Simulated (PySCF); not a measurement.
**Field gradients at the hydrogen positions**

Compound: C5H8BNO2.
Cartesian coordinates in Å at the PBE0-D3(BJ)/def2-SVP level; atoms count from 1:
```
atom  x, y, z in Å
N1     3.4310   -1.3790   -0.1119
C2     2.7227   -0.4765    0.0380
C3     1.7918    0.6257    0.2267
C4     0.3632    0.1482    0.4912
C5    -0.2317   -0.6525   -0.6549
C6    -1.7007   -0.9110   -0.3866
O7    -2.3905    0.2883   -0.1007
B8    -1.7344    1.3398    0.4453
O9    -0.4038    1.3048    0.7489
H10    2.1231    1.2446    1.0748
H11    1.8005    1.2700   -0.6675
H12    0.3712   -0.4768    1.4035
H13    0.3119   -1.6010   -0.7842
H14   -0.1203   -0.0799   -1.5923
H15   -2.1844   -1.3781   -1.2576
H16   -1.8218   -1.6047    0.4643
H17   -2.3427    2.3532    0.6731
```

Level: PBE0/pcSseg-1 (PySCF, non-relativistic); Q(2H) = 0.00286 b; rigid geometry, the same for H and D, with no vibrational averaging.

Problem. Rank these positions by the coupling χzz of a deuteron there, largest first.
A. H12 (methine hydrogen)
B. H16 (methylene hydrogen)
C. H17 (B–H hydrogen)
D. H15 (methylene hydrogen)

Solution. D (188 kHz), B (183 kHz), A (179 kHz), C (137 kHz).

Problem. Give the electric field gradient Vzz (the principal value of largest size), its asymmetry and the 2H coupling at each hydrogen.

Solution. 
| atom | bonded to | bond length (Å) | Vzz (au) | η | χzz (kHz) |
| --- | --- | --- | --- | --- | --- |
| H10 | C3 | 1.101 | 0.2823 | 0.03 | 190 |
| H11 | C3 | 1.102 | 0.2806 | 0.03 | 189 |
| H12 | C4 | 1.106 | 0.2660 | 0.04 | 179 |
| H13 | C5 | 1.101 | 0.2836 | 0.03 | 191 |
| H14 | C5 | 1.104 | 0.2792 | 0.03 | 188 |
| H15 | C6 | 1.100 | 0.2803 | 0.06 | 188 |
| H16 | C6 | 1.105 | 0.2728 | 0.05 | 183 |
| H17 | B8 | 1.204 | 0.2041 | 0.02 | 137 |

Problem. Average by the element that carries the hydrogen.

Solution. on C: 187 kHz over 7 positions, mean bond length 1.103 Å; on B: 137 kHz over 1 position, mean bond length 1.204 Å.

Problem. A static deuteron (I = 1) shows a doublet split by (3/2)χ, (3/4)χ(1 + η) and (3/4)χ(1 − η) with the field along z, y and x of the gradient. What are these for H11?

Solution. With |χ| = 188.5 kHz and η = 0.029: 283, 145 and 137 kHz, to first order and without motion.

The structure is a single PBE0-D3(BJ)/def2-SVP conformer in the gas phase; no vibrational or solvent corrections. With a basis this small, the couplings can be 20 % off.

The PBE0/pcSseg-1 NMR shielding run behind this (17 atoms in its input) took 36 s of wall time on one thread of Arm Neoverse V1, with a peak memory of 0.93 GiB. The host was shared with other jobs, which can slow a run.
